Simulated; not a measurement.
`[CH3][K]` + `C[O][GeH2][C]#N` → `C[O][K]` + `[CH3][GeH2][C]#N`  (redistribution)

Calculated with an electronic-structure code (gas phase, PBE0-D4/def2-TZVP geometries, no zero-point term in ΔE). CCSD(T)/CBS is the MP2 limit (def2-TZVPP, def2-QZVPP) plus CCSD(T) − MP2 in def2-TZVPP, frozen cores. DFT in def2-TZVPP. B3LYP here is the variant with VWN-RPA as its local correlation; programs differ in this. HSE06 is defined as in plane-wave codes. For Ge, K outer-core shells are correlated without core-valence functions, which leaves a few kJ/mol of doubt a bond. Scalar relativity is left out up to krypton. One conformer a species, not always the lowest.

```
           level  ΔE (kJ/mol)  difference from CCSD(T)/CBS
          PBE-D4       -134.0                          9.6
         BLYP-D4       -126.6                         17.0
       r2SCAN-D4       -145.7                         -2.1
          B97M-V       -132.1                         11.5
        B3LYP-D4       -134.7                          8.9
      r2SCANh-D4       -146.4                         -2.8
          B2PLYP       -136.1                          7.5
        PBE-QIDH       -143.5                          0.1
          revPBE       -133.5                         10.1
            PBE0       -142.3                          1.3
           HSE06       -141.3                          2.3
CCSD(T)/def2-SVP       -144.0                         -0.4
  MP2/def2-TZVPP       -138.2                          5.4
  MP2/def2-QZVPP       -145.2                         -1.6
    HF/CBS(def2)       -137.1                          6.5
  CCSD/CBS(def2)       -145.9                         -2.3
     CCSD(T)/CBS       -143.6                            0
```

(1) What do rigid-rotor, harmonic-oscillator terms from PBE0-D4/def2-TZVP frequencies (298.15 K, 1 bar) make of the CCSD(T)/CBS value? (An estimate is asked.)

Largest T1 diagnostic among the species: 0.017.

Answers

(1) The program gave: ΔZPE = +5.4 kJ/mol, ΔH = -139.8 kJ/mol, ΔS = -11 J/(mol·K), ΔG = -136.6 kJ/mol. Modes under 50 cm⁻¹ make the entropy rough.

From PBE to PBE0 (25 % exact exchange), in def2-TZVPP and without D4, ΔE moves by −7.3 kJ/mol. Leaving LDA and LC-ωPBE aside and taking each functional with its dispersion term where it has one, the values, not all of them listed here, spread over 20.5 kJ/mol, from r2SCAN0-D4 to BLYP-D4. LDA lies −4.6 kJ/mol from PBE without D4.

CCSD(T)/CBS has its own doubt, a few kJ/mol and more with outer-core shells, so smaller differences from it don't rank the levels.

Wall times of runs on species here (5 to 10 atoms): BLYP-D4/def2-TZVPP single point (4 runs), 1.6 to 2.6 s each; B3LYP-D4/def2-TZVPP single point (4 runs), 1.7 to 8.1 s each; r2SCAN-D4/def2-TZVPP single point (4 runs), 2.5 to 6 s each; B97M-V/def2-TZVPP single point (4 runs), 5.5 to 8 s each; MP2/def2-QZVPP single point (3 runs), 7.5 to 48 s each; PBE0-D4/def2-TZVP vibrational analysis (4 runs), 14 s to 4.5 min each. They ran on 2 to 4 threads (processor not recorded). The program was a development build.
